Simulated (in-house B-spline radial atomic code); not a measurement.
Atomic self-consistent-field run: Cm5+. Level of theory: Dirac-Kohn-Sham PBE0, spherical fractional occupations, Fermi nucleus of rms radius 5.81532 fm; calculated with a radial B-spline atomic code at the basis-set limit.

Command:
```bash
python run_scf.py task.json out
```
Settings (nuclear radius in fm, mass in u):
```
Z                96
configuration    [Rn] 5f5
hamiltonian      dirac
method           pbe0
spin_polarised   False
nucleus          fermi
rms_radius       5.81532
atomic_mass      247.07035
speed_of_light   137.035999084
```

Output (hartree, bohr):
```
 radial grid: 70 intervals, B-splines of order 8, outer radius 33.6842 bohr

 iter        energy (Eh)    residual
    1      -31314.512654    1.93e+00
    2      -31326.318712    5.32e-01
    3      -31331.661516    1.32e-01
    4      -31332.004277    4.13e-02
    5      -31332.034059    1.55e-02
    6      -31332.039623    3.40e-03
    7      -31332.039823    1.13e-03
    8      -31332.039870    7.58e-05
    9      -31332.039870    2.89e-06
   10      -31332.039870    2.02e-07

 total energy                    -31332.03987
 kinetic                           39245.1083
 electron-nucleus                 -81467.4047
 Hartree                           11403.7044
 exact exchange                     -125.0286
 exchange-correlation               -388.4193

 first-order corrections (not in the total)
   Gaunt                            49.2011
   retardation                      -5.1639
   frequency dependence             -1.2282
   self-energy                      40.9248
   Uehling                         -10.9199
   Wichmann-Kroll                    0.6088
   recoil                            0.0387

 orbital      occ     eigenvalue          <r>       <r^2>       <1/r>       <r^4>     <1/r^2>       r_max    small
 1s1/2      2.000     -4727.1555    0.0128094 0.000231897     132.374 1.56037e-07     49630.1    0.007511  1.41e-01
 2s1/2      2.000      -901.1847    0.0528995  0.00338971     33.8097 2.06912e-05     8210.92     0.04546  3.35e-02
 2p1/2      2.000      -870.9565    0.0425587  0.00231096     33.8056 1.16603e-05      2669.5     0.03203  3.37e-02
 2p3/2      4.000      -696.7571    0.0533407  0.00347003     23.9412 2.37102e-05     788.755     0.04148  2.79e-02
 3s1/2      2.000      -233.2063     0.137951   0.0219492     12.2462 0.000733874     1957.22      0.1286  1.16e-02
 3p1/2      2.000      -219.2388     0.129233   0.0196185     12.1614 0.000616806     662.325      0.1187  1.15e-02
 3p3/2      4.000      -178.5552     0.148542    0.025676     9.54942  0.00103315     198.913      0.1373  9.85e-03
 3d3/2      4.000      -156.4551     0.127803   0.0191725     9.44781 0.000647416      112.76      0.1053  9.74e-03
 3d5/2      6.000      -148.4202     0.133435   0.0207719      8.9445 0.000748257      98.509      0.1102  9.33e-03
 4s1/2      2.000       -63.0875     0.298619    0.100818     5.25291   0.0145501     542.251      0.2855  4.26e-03
 4p1/2      2.000       -56.6588     0.296139   0.0999634     5.14575   0.0146367     181.978       0.281  4.16e-03
 4p3/2      4.000       -45.7881     0.333306     0.12621     4.25682   0.0231664     55.6513      0.3165  3.53e-03
 4d3/2      4.000       -35.5572     0.328367     0.12422     4.07909   0.0236941     30.3621      0.3037  3.31e-03
 4d5/2      6.000       -33.5840     0.339301    0.132392      3.9023   0.0268248     26.5764      0.3137  3.16e-03
 5s1/2      2.000       -16.2290     0.614261    0.421744     2.35784    0.248357     144.413      0.5868  1.42e-03
 5p1/2      2.000       -13.6180     0.635163    0.452908     2.24865    0.291293     46.5285      0.6008  1.33e-03
 5p3/2      4.000       -10.9028     0.712586    0.569565     1.91805    0.460914     14.4856      0.6721  1.10e-03
 4f5/2      6.000       -20.1105     0.324714    0.122929     3.64863   0.0265136     16.0941      0.2643  2.81e-03
 4f7/2      8.000       -19.5794     0.330007    0.126815     3.58232     0.02813     15.4507      0.2687  2.75e-03
 5d3/2      4.000        -7.0214     0.784521     0.69782     1.70354    0.726419     7.04554      0.7172  9.01e-04
 5d5/2      6.000        -6.6088     0.810895    0.745341     1.63617    0.829327     6.16603      0.7399  8.51e-04
 6s1/2      2.000        -4.1748      1.30842     1.90488     1.02781     5.08573     31.9712        1.22  3.78e-04
 6p1/2      2.000        -3.3286      1.42287     2.25907    0.935073     7.26124     9.41654        1.31  3.20e-04
 6p3/2      4.000        -2.8004      1.60931      2.8849    0.805072     11.7907     2.92961        1.48  2.53e-04
 5f5/2      2.143        -2.2991      1.10087     1.42766     1.18306     3.62961     2.40847      0.8921  4.74e-04
 5f7/2      2.857        -2.2407      1.12294     1.48586     1.15809      3.9371     2.29198      0.9078  4.57e-04
```

Time taken, with all properties: 2.8 s on 1 thread of Arm Neoverse V2 (shared host).

For the Dirac Hamiltonian the kinetic term is c α·p + (β - 1)c².

Caution: exact exchange at fractional occupations of open shells leaves self-interaction of up to several eV.
